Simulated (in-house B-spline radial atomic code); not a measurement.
**Ionising Pa3+ with different functionals**

Computed with a radial B-spline atomic code at the basis-set limit: four-component Dirac-Coulomb Hamiltonian, Fermi nucleus of rms radius 5.69952 fm, spin-restricted, spherical fractional occupations for the functionals. The ionisation energy is the difference of two self-consistent energies, [Rn] 5f2 → [Rn] 5f1, without Breit or QED terms; ε is the level of the shell that loses the electron (mean over j). The electron is taken from both j subshells in proportion to 2j + 1, so the result is a j average, not the step between ground levels.

Hybrids are left out here: with spherical fractional occupations of an open shell their exact exchange keeps a self-interaction that integer-occupation calculations don't have.

```json
{"method": "LDA VWN5", "rung": "LDA", "ΔSCF (eV)": "31.05", "-ε(5f) (eV)": "24.34"}
{"method": "relativistic LDA", "rung": "LDA", "ΔSCF (eV)": "31.20", "-ε(5f) (eV)": "24.48"}
{"method": "LDA PW92", "rung": "LDA", "ΔSCF (eV)": "31.04", "-ε(5f) (eV)": "24.33"}
{"method": "LDA exchange-only", "rung": "LDA", "ΔSCF (eV)": "29.40", "-ε(5f) (eV)": "22.75"}
{"method": "PBE", "rung": "GGA", "ΔSCF (eV)": "30.78", "-ε(5f) (eV)": "24.09"}
{"method": "PBEsol", "rung": "GGA", "ΔSCF (eV)": "30.83", "-ε(5f) (eV)": "24.12"}
{"method": "BLYP", "rung": "GGA", "ΔSCF (eV)": "30.57", "-ε(5f) (eV)": "23.89"}
{"method": "RPBE", "rung": "GGA", "ΔSCF (eV)": "30.74", "-ε(5f) (eV)": "24.04"}
{"method": "PW91", "rung": "GGA", "ΔSCF (eV)": "30.86", "-ε(5f) (eV)": "24.16"}
{"method": "BP86", "rung": "GGA", "ΔSCF (eV)": "30.88", "-ε(5f) (eV)": "24.17"}
{"method": "AM05", "rung": "GGA", "ΔSCF (eV)": "30.84", "-ε(5f) (eV)": "24.12"}
{"method": "OLYP", "rung": "GGA", "ΔSCF (eV)": "31.02", "-ε(5f) (eV)": "24.27"}
```

How do they compare with the NIST value?

NIST lists 30.9 eV ± 0.4 (semi-empirical, ground level to ground level). Errors run from -1.50 to +0.30 eV; BP86 is closest (-0.02 eV), though others lie within the uncertainty of it, and part of that can be cancellation, since the calculations leave out Breit-QED terms, spin polarisation, the choice among j levels, multiplet and fine-structure energies.

Cost: 12 timed runs behind this took 2.4 to 2.9 s of wall time each (median 2.7 s), on one thread (processor not recorded).
